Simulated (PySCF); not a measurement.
C8H14Ge.
SMILES with atom numbers: `[CH:1]1=[C:2]([CH:3]2[CH2:4][CH2:5][CH2:6]2)[CH2:7][GeH2:8][CH2:9]1` (hydrogens: H10 on C1; H11 on C3; H12, H13 on C4; H14, H15 on C5; H16, H17 on C6; H18, H19 on C7; H20, H21 on Ge8; H22, H23 on C9)

Cartesian coordinates in Å at the PBE0-D3(BJ)/def2-SVP level; atoms count from 1:
```xyz
23
C8H14Ge angstrom
C      0.3344    0.1063   -1.4826
C     -0.1303   -0.3883   -0.3204
C     -1.5748   -0.6439   -0.0376
C     -2.6896   -0.1382   -0.9735
C     -3.5491    0.1436    0.2724
C     -2.2622    0.1302    1.1168
C      0.8496   -0.7198    0.7815
Ge     2.5807   -0.1531    0.0371
C      1.8033    0.3329   -1.7068
H     -0.3644    0.3396   -2.2940
H     -1.7110   -1.7267    0.1441
H     -3.0783   -0.8294   -1.7362
H     -2.3916    0.7989   -1.4688
H     -4.1998   -0.7101    0.5173
H     -4.1601    1.0583    0.2801
H     -2.2937   -0.3395    2.1114
H     -1.8317    1.1396    1.2153
H      0.5971   -0.1927    1.7165
H      0.8287   -1.7976    1.0179
H      3.6315   -1.2788   -0.0313
H      3.1910    1.0507    0.7826
H      2.0216    1.3771   -1.9864
H      2.1943   -0.2954   -2.5249
```

All values: PBE0/pcSseg-1 (PySCF, non-relativistic), on one gas-phase PBE0-D3(BJ)/def2-SVP geometry that isn't relaxed in the solvent. The solvent is an IEF-PCM continuum (cavity from Bondi-type radii × 1.2). The model holds no explicit solvent molecules, cavitation or dispersion. Spin–orbit coupling is left out although an atom past zinc is present.

| run | E − E(gas) (kcal/mol) | HOMO (eV) | HOMO–LUMO gap (eV) | dipole (D) |
| --- | --- | --- | --- | --- |
| gas | 0.00 | -6.72 | 7.30 | 0.50 |
| P | -1.38 | -6.69 | 7.32 | 0.63 |
| Q | -0.61 | -6.68 | 7.31 | 0.56 |

Problem. The runs were made in benzene and methanol. Which run belongs to which solvent?

Solution. P = methanol, Q = benzene. The dielectric constants are 2.271 (benzene), 32.61 (methanol), and the energy falls further as ε rises. In this model the ground state sees the solvent through ε alone.

Problem. How constant is the ratio of the lowering to (ε − 1)/(2ε + 1)?

Solution. 
```json
{"solvent": "benzene", "(ε − 1)/(2ε + 1)": "0.229", "E − E(gas) (kcal/mol)": "-0.61", "ratio (kcal/mol)": "-2.7", "polarisation term (kcal/mol)": "-0.63"}
{"solvent": "methanol", "(ε − 1)/(2ε + 1)": "0.477", "E − E(gas) (kcal/mol)": "-1.38", "ratio (kcal/mol)": "-2.9", "polarisation term (kcal/mol)": "-1.48"}
```

The ratio changes by +7.9 % in size from benzene to methanol. The polarisation term is half the interaction of the solute with the induced surface charges.

Timing: 3 timed runs behind this (PBE0/pcSseg-1 NMR shielding; inputs of 23 atoms) took 75 to 91 s of wall time each, on one thread of Arm Neoverse V1. The hosts were shared with other jobs.
